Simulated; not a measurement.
Bi V, 79 electrons, occupied as [Kr] 4d10 4f14 5s2 5p5.5 5d10 6s1 6d0.5 (fractional occupations, a model configuration). All-electron calculation, Dirac Kohn-Sham, AM05, spin-unpolarised, spherical densities, point nucleus; open shells fill j = l - 1/2 first. Program: a radial shooting solver on a logarithmic mesh with Libxc functionals.

Normalised radial functions P(r) = r R(r) (large component), r in bohr:

```
   r/bohr * 5p3/2, o 5d5/2 (the largest magnitude, 1.15, reaches the edge; | marks zero, & curves that meet)
 0.002069                             &
 0.002827                             &
 0.003831                             &
 0.005234                             o*
  0.00715                             o*
  0.00969                             o *
  0.01324                             o  *
  0.01794                             |o   *
  0.02451                             |o     *
  0.03322                             | o     *
  0.04538                             |   o  *
    0.062                             |  *  o
  0.08403                         *   |       o
   0.1148                   *         |       o
   0.1556                    *        |   o
   0.2125                         o   | *
    0.288                 o           |             *
   0.3935                   o         |           *
   0.5376                      *      | o
   0.7286    *                        |                o
   0.9954  *                          |                       o
    1.349             *               |                    o
    1.843                       *     |           o
    2.498                            *|   o
    3.412                             *o
    4.662                             &
    6.318                             &
    8.631                             &
```

5p3/2: eigenvalue -135.10 eV, 3 radial nodes at r = 0.0709, 0.202, 0.489 bohr, <r> = 0.968 bohr, 90 % of the charge inside 1.39 bohr. 5d5/2: eigenvalue -70.451 eV, 2 radial nodes at r = 0.182, 0.517 bohr, <r> = 1.20 bohr, 90 % of the charge inside 1.79 bohr.

Run time: the calculation behind this took 0.26 s (wall time) on one thread (processor not recorded).
